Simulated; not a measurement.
**Ligand exchange: C3H8BF + C2H6MgO → C3H9BO + C2H5FMg**

Gas-phase species: C3H8BF `CCB(C)F`, singlet; C2H6MgO `C[CH2][Mg][OH]`, singlet; C3H9BO `CCB(C)O`, singlet; C2H5FMg `C[CH2][Mg][F]`, singlet. The partners trade F for OH: B–F and Mg–OH bonds give way to B–OH and Mg–F.

Shapes, held fixed at every level: PBE0-D4/def2-TZVP. Flexible molecules stand in one conformer, not always the lowest. Programs: an electronic-structure code. The zero-point and thermal change to 298 K, harmonic and unscaled (PBE0-D4/def2-TZVP), is +4.4 kJ/mol.

| level | kind | ΔH(298 K) (kJ/mol) | less CCSD(T)/def2-TZVPP |
| --- | --- | --- | --- |
| SPW92/def2-TZVPP | LDA | -51.5 | -4.8 |
| B3LYP-D4/def2-TZVPP | global hybrid | -47.6 | -0.9 |
| BHLYP-D4/def2-TZVPP | global hybrid | -44.1 | +2.6 |
| wB97M-V/def2-TZVPP | range-separated hybrid | -46.5 | +0.2 |
| B2PLYP/def2-TZVPP | double hybrid | -45.8 | +0.9 |
| MP2/def2-TZVPP | perturbation theory | -47.6 | -0.9 |
| CCSD/def2-TZVPP | coupled cluster or CI | -44.7 | +2.0 |
| CCSD(T)/def2-TZVPP | coupled cluster or CI | -46.7 | 0.0 |

The highest level, CCSD(T)/def2-TZVPP, gives ΔH(298 K) = -46.7 kJ/mol; the levels span -51.5 to -44.1. The column of differences is taken from that level and isn't an error. No measured value is set beside it here. Outer-core shells of Mg are correlated, in sets that cover them unevenly. Sets without diffuse functions underbind ionic bonds of s-block metals.

Time and hardware: 28 timed runs behind this (inputs of 9 to 14 atoms) took 0.85 s to 4.1 min of wall time each (median 4.7 s), on 2 to 4 threads of various Arm Neoverse and Intel Xeon processors (where recorded). Among them: BHLYP-D4/def2-TZVPP single point (4 runs), 1.8 to 3.3 s each; PBE0-D4/def2-TZVP vibrational analysis (4 runs), 76 s to 3.1 min each. This isn't a like-for-like benchmark. Some hosts were shared with other jobs. The program was a development build.
